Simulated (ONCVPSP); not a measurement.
**Pseudopotential generation for mendelevium (Md): ONCV, PBE, scalar-relativistic.**

```json
{"Element": "Md (Z = 101)", "Generator": "ONCVPSP 4.0.1", "Type": "optimised norm-conserving Vanderbilt (ONCV)", "Functional": "PBE", "Relativity": "scalar-relativistic", "Frozen core": "[Xe] 4f14 5d10", "Valence charge": "23", "Reference configuration": "5f13 6s2 6p6 (charge +2)", "Partial waves": "6s: rc 2.15 bohr, ncon 4, nbas 8, qcut 6.8 1/bohr, 1 projector; 6p: rc 1.50 bohr, ncon 3, nbas 6, qcut 4.4 1/bohr, 2 projectors, debl 3.5 Ha; d scattering state at 0.35 Ha: rc 2.30 bohr, ncon 5, nbas 9, qcut 4.5 1/bohr, 2 projectors, debl 3.4 Ha; 5f: rc 1.40 bohr, ncon 4, nbas 9, qcut 12.1 1/bohr, 2 projectors, debl 1.1 Ha", "Local potential": "polynomial inside 1.25 bohr (lpopt 5, dvloc0 -1 Ha)", "Core correction": "Teter function, fcfact 5.25, rcfact 1.4"}
```

In the d channel the program set the typed energies aside and used 0.050, 3.450 Ha.

All-electron outer shells of the reference configuration (PBE, scalar-relativistic, ld1.x):

```
shell  level (eV)  outermost node (bohr)  outermost maximum (bohr)
   6p      -40.20                   0.75                      1.38
   5f      -20.32                   0.36                      0.81
```

Question: Does the generator finish with these settings?

Answer: Yes, a potential is produced and its reference levels are reproduced.

Question: Estimate the cutoffs (Ha) at which the residual kinetic energy of the hardest occupied pseudo-wave falls to 1 and 0.1 mHa per electron.

Answer: 60 Ha and 78 Ha.

Question: Does the potential have ghost states?

Answer: Ghosts flagged at negative energy: s at -149.8 eV; GHOST(+) flagged for p at 128.9 eV, d at 182.5 eV. A true bound ghost makes a file unfit for plane-wave use.

Its largest configuration-test error is +45 meV (5f12 6s2 6p6). 3 of 4 tests not solved or not reliable.

The ONCVPSP run behind this took 5 s on one thread (processor not recorded).
